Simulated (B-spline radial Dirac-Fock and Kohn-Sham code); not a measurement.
Model: relaxed Dirac-Fock hole states (ΔSCF) with Breit and QED corrections and a finite nucleus. Program: a radial finite-basis atomic code. Free neutral atoms.

Q: Order these X-ray lines by photon energy, lowest first.
A. Ra Lℓ
B. Os Lγ3
C. Pt Lβ15
D. Au Lβ15
E. Po Lγ2
F. At Lβ4

A: A (10615.0 eV), C (11229.3 eV), D (11563.1 eV), B (12499.7 eV), F (13486.7 eV), E (16075.5 eV).

Values without a named source are computed, but for edge energies of neutral atoms, which are taken from tables.
